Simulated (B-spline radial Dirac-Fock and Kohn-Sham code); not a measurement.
Magnetic form factor of the 5f shell of U

System: atomic uranium in the configuration [Rn] 5f4 7s2 (an excited configuration).

Model: Dirac-Fock orbitals of the configuration average with a finite nucleus. Program: a radial B-spline solver. ⟨j_K⟩ is the integral of the 5f radial density with the spherical Bessel function j_K(4πsr), s = sin θ/λ.

Hund's rules give S = 2, L = 6, J = 4 for 5f4, so g = 0.600, and the dipole approximation is F = ⟨j0⟩ + C₂⟨j2⟩ with C₂ = (2 − g)/g = 2.333.

```csv
s (Å⁻¹),⟨j0⟩,⟨j2⟩,⟨j4⟩,⟨j6⟩,F (dipole)
0,1.0000,0.0000,0.0000,0.0000,1.0000
0.05,0.9447,0.0217,0.0003,0.0000,0.9953
0.1,0.8043,0.0728,0.0038,0.0002,0.9741
0.15,0.6291,0.1276,0.0134,0.0014,0.9269
0.2,0.4585,0.1696,0.0282,0.0044,0.8542
0.25,0.3126,0.1933,0.0454,0.0094,0.7636
0.3,0.1978,0.1999,0.0621,0.0159,0.6642
0.35,0.1132,0.1931,0.0763,0.0233,0.5638
0.4,0.0546,0.1773,0.0871,0.0310,0.4682
0.45,0.0166,0.1562,0.0941,0.0383,0.3810
0.5,-0.0058,0.1328,0.0974,0.0448,0.3041
0.6,-0.0207,0.0873,0.0947,0.0545,0.1831
0.7,-0.0153,0.0503,0.0836,0.0593,0.1021
0.8,-0.0041,0.0244,0.0684,0.0594,0.0528
0.9,0.0064,0.0084,0.0525,0.0560,0.0259
1,0.0136,-0.0001,0.0379,0.0503,0.0135
1.1,0.0174,-0.0033,0.0256,0.0433,0.0097
1.2,0.0184,-0.0033,0.0161,0.0359,0.0106
1.4,0.0152,0.0006,0.0043,0.0223,0.0166
1.6,0.0097,0.0050,-0.0004,0.0119,0.0213
```

Radial moments of the shell: ⟨r²⟩ = 3.144, ⟨r⁴⟩ = 26.85, ⟨r⁶⟩ = 569.9 in powers of bohr.

Values without a named source are computed, but for edge energies of neutral atoms, which are taken from tables.
